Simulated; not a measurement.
Neutral chromium, 24 electrons, occupied as [Ar] 3d4 4s2 (not the ground configuration).

Method: non-relativistic Kohn-Sham, Wu-Cohen GGA, spin-polarised, spherical densities, point nucleus; open shells are filled with parallel spins first; computed with a radial shooting solver on a logarithmic mesh with Libxc functionals.

Energy parts (hartree):
| part | energy |
|---|---|
| total | -1043.77157 |
| kinetic | 1042.90044 |
| electron-nucleus | -2477.91815 |
| Hartree | 439.12711 |
| exchange-correlation | -47.88096 |

Orbitals (lengths in bohr, moments of r in powers of bohr):
[
 {"orbital": "1s down", "occ.": "1", "eigenvalue (hartree)": "-214.4449", "<r^4>": "0.00007817"},
 {"orbital": "1s up", "occ.": "1", "eigenvalue (hartree)": "-214.4446", "<r^4>": "0.00007817"},
 {"orbital": "2s up", "occ.": "1", "eigenvalue (hartree)": "-24.32695", "<r^4>": "0.01884"},
 {"orbital": "2s down", "occ.": "1", "eigenvalue (hartree)": "-24.26936", "<r^4>": "0.01871"},
 {"orbital": "2p up", "occ.": "3", "eigenvalue (hartree)": "-20.70107", "<r^4>": "0.01441"},
 {"orbital": "2p down", "occ.": "3", "eigenvalue (hartree)": "-20.65727", "<r^4>": "0.01428"},
 {"orbital": "3s up", "occ.": "1", "eigenvalue (hartree)": "-2.85450", "<r^4>": "1.455"},
 {"orbital": "3s down", "occ.": "1", "eigenvalue (hartree)": "-2.71022", "<r^4>": "1.478"},
 {"orbital": "3p up", "occ.": "3", "eigenvalue (hartree)": "-1.84603", "<r^4>": "2.074"},
 {"orbital": "3p down", "occ.": "3", "eigenvalue (hartree)": "-1.70422", "<r^4>": "2.145"},
 {"orbital": "3d up", "occ.": "4", "eigenvalue (hartree)": "-0.27137", "<r^4>": "13.49"},
 {"orbital": "4s up", "occ.": "1", "eigenvalue (hartree)": "-0.19255", "<r^4>": "218.9"},
 {"orbital": "4s down", "occ.": "1", "eigenvalue (hartree)": "-0.15783", "<r^4>": "311.9"},
 {"orbital": "3d down", "occ.": "0", "eigenvalue (hartree)": "-0.14636", "<r^4>": "28.37"},
 {"orbital": "4p up", "occ.": "0", "eigenvalue (hartree)": "-0.05756", "<r^4>": "993.6"},
 {"orbital": "4p down", "occ.": "0", "eigenvalue (hartree)": "-0.04443", "<r^4>": "1638"}
]

The highest occupied level is 4s down at -4.295 eV. Summed over all electrons, <r^2> = 42.75 bohr^2, which gives a Langevin (diamagnetic) susceptibility term of -33.9 x 10^-6 cm^3/mol. The electron density at the nucleus is 9320 e/bohr^3. Spin moment in Bohr magnetons: 4.

Timing: the calculation behind this took 0.21 s on one thread (processor not recorded).
